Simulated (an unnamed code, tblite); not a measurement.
Cost and result up the ladder for W(NCH)(CO)5 (C₆HNO₅W) (14 atoms). The state is a singlet with charge 0. Geometry: r2SCAN-D4/def2-SVP.

```xyz
14

W    -0.257   -0.187   -0.034
N     1.478    1.075    0.195
C     2.412    1.754    0.319
H     3.279    2.385    0.434
C    -1.880   -1.366   -0.248
O    -2.810   -2.041   -0.371
C     0.929   -1.872    0.147
O     1.570   -2.824    0.245
C    -1.462    1.484   -0.218
O    -2.152    2.400   -0.322
C     0.019   -0.213   -2.083
O     0.154   -0.242   -3.227
C    -0.550   -0.174    2.013
O    -0.732   -0.180    3.151
```

The unnamed code on 6 threads of Intel Xeon 6975P-C on a shared host; xTB runs through tblite. Times are rough, summed over both states, and most runs start from the orbitals of an earlier one. No level here is sound enough to serve as a yardstick. The other state is a doublet.

In the def2 sets W takes a core potential; there is no spin–orbit coupling. The xTB rows come from tblite. HOMO above LUMO, or a gap near zero within one spin, warns that the state may not be the lowest or that an electron is smeared out.

Raw xTB energies of ions are shifted by several eV.

```
              level  functions  wall time
           GFN1-xTB         59          –
           GFN2-xTB         58          –
   PBE-D4/def2-TZVP        418       16 s
r2SCAN-D4/def2-TZVP        418       30 s
```

Estimate what each level gives for the vertical IE (eV).


```tsv
level	vertical IE (eV)	remarks
GFN1-xTB	14.30	–
GFN2-xTB	12.46	–
PBE-D4/def2-TZVP	8.01	gap within one spin near zero (+1 doublet)
r2SCAN-D4/def2-TZVP	7.98	–
```
